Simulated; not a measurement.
Question: Bh3+, 104 electrons, occupied as [Rn] 5f14 6d3 7p1 (not the ground configuration). Calculated with a radial shooting solver on a logarithmic mesh with Libxc functionals: Dirac Kohn-Sham, BLYP, spin-unpolarised, spherical densities, finite nucleus; open shells are shared between the two j in proportion to 2j + 1; Fermi nuclear charge, rms radius 5.97 fm (estimated from 0.836 A^(1/3) + 0.57 fm). Some entries of the table are withheld. Estimate them.

| orbital | occ. | eigenvalue (eV) | <1/r> (bohr^-1) | r(max) (bohr) |
|---|---|---|---|---|
| 1s1/2 | 2 | -169291.8 | 166.1 | 0.005945 |
| 2s1/2 | 2 | -33668.67 | 43.79 | 0.03779 |
| 2p1/2 | 2 | -32729.88 | 44.12 | (1) |
| 2p3/2 | 4 | -24337.64 | 27.22 | (2) |
| 3s1/2 | 2 | -8919.790 | 15.53 | 0.1081 |
| 3p1/2 | 2 | -8468.063 | 15.52 | 0.09875 |
| 3p3/2 | 4 | -6460.513 | 11.02 | 0.1204 |
| 3d3/2 | 4 | -5751.534 | 10.92 | 0.09141 |
| 3d5/2 | 6 | -5389.141 | 10.19 | 0.09684 |
| 4s1/2 | 2 | -2497.128 | 6.638 | 0.2393 |
| 4p1/2 | 2 | -2279.999 | 6.549 | 0.2338 |
| 4p3/2 | 4 | -1718.844 | 5.014 | 0.2740 |
| 4d3/2 | 4 | -1379.023 | 4.845 | 0.2601 |
| 4d5/2 | 6 | -1284.144 | 4.584 | 0.2707 |
| 4f5/2 | 6 | -836.8716 | 4.362 | 0.2230 |
| 4f7/2 | 8 | -809.5217 | 4.265 | 0.2275 |
| 5s1/2 | 2 | -636.1694 | 3.049 | 0.4804 |
| 5p1/2 | 2 | -541.9931 | 2.943 | 0.4866 |
| 5p3/2 | 4 | -387.5882 | 2.346 | 0.5640 |
| 5d3/2 | 4 | -250.1396 | 2.135 | 0.5882 |
| 5d5/2 | 6 | -227.7772 | 2.027 | 0.6111 |
| 6s1/2 | 2 | -129.0776 | 1.309 | (3) |
| 6p1/2 | 2 | (4) | 1.194 | 1.039 |
| 5f5/2 | 6 | -70.3165 | 1.599 | 0.6804 |
| 6p3/2 | 4 | (5) | 0.9438 | 1.240 |
| 5f7/2 | 8 | -66.2130 | 1.555 | 0.6945 |
| 6d3/2 | 1.2 | -34.9019 | 0.7038 | (6) |
| 6d5/2 | 1.8 | -32.6348 | 0.6640 | (7) |
| 7p1/2 | 0.333333 | -25.7360 | 0.4557 | 2.535 |
| 7p3/2 | 0.666667 | -21.3594 | 0.3845 | 3.017 |

Answer: 
(1) 2p1/2 r(max) (bohr): 0.02538
(2) 2p3/2 r(max) (bohr): 0.03651
(3) 6s1/2 r(max) (bohr): 0.9777
(4) 6p1/2 eigenvalue (eV): -97.8430
(5) 6p3/2 eigenvalue (eV): -69.5885
(6) 6d3/2 r(max) (bohr): 1.536
(7) 6d5/2 r(max) (bohr): 1.619

Run time: the calculation behind this took 0.18 s of wall time on one thread (processor not recorded).
